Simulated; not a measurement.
Reactions of CH3BClFO (`BC(O)(F)Cl`).

Gas-phase electronic energies from the program, PBE0-D4/def2-TZVP geometries. CCSD(T)/CBS adds triple-zeta CCSD(T) − MP2 to the extrapolated MP2 energy (def2 sets, frozen cores). This one scheme is used for every species, atoms too. No spin–orbit coupling; open shells (•) take unrestricted orbitals. Spin–orbit coupling would lower the free atoms: a little for B, C, Cl, F, O. Bonds to Ge are less sure, by a few kJ/mol each and by 10 to 20 or more in all where they break to atoms, as the def2 sets lack core-valence functions. Scalar relativity is left out up to krypton. Each species was taken in one conformer, which may not be the lowest. Close contacts that the SMILES don't draw, and that count in the energies: O···B 1.81 Å in `BC(O)(F)Cl`.

| reaction | MP2/CBS(def2) (kJ/mol) |
| --- | --- |
| `BC(O)(F)Cl` → B• + C• + Cl• + F• + 3 H• + O• | 2919 |
| `BC(O)(F)Cl` + HCl → `OC(F)(Cl)Cl` + BH₃ | 57 |
| `BC(O)(F)Cl` + `[BH2][AlH][OH]` → `B[O][AlH][BH2]` + `OC(F)Cl` | -168 |
| `BC(O)(F)Cl` + `N[BH][GeH3]` → `[BH2][GeH2][BH]N` + `OC(F)Cl` | -20 |
| `BC(O)(F)Cl` → `OC(F)BCl` | -155 |
| `BC(O)(F)Cl` → `OB(Cl)CF` | -349 |

Task: Give the CCSD(T)/CBS values in the same order. (Best estimate.)

Result: Computed: 2817, 58, -170, -23, -156, -344 kJ/mol.

Largest T1 diagnostic: 0.014, for B•.

Wall times of runs on species here (2 to 11 atoms): PBE0-D4/def2-TZVP relaxation (11 runs), 0.65 to 88 s each; PBE0-D4/def2-TZVP vibrational analysis (11 runs), 1.5 s to 2.6 min each. They ran on 2 to 4 threads of various AMD EPYC, Arm Neoverse and Intel Xeon processors (where recorded). Some hosts were shared with other jobs. The program was a development build.
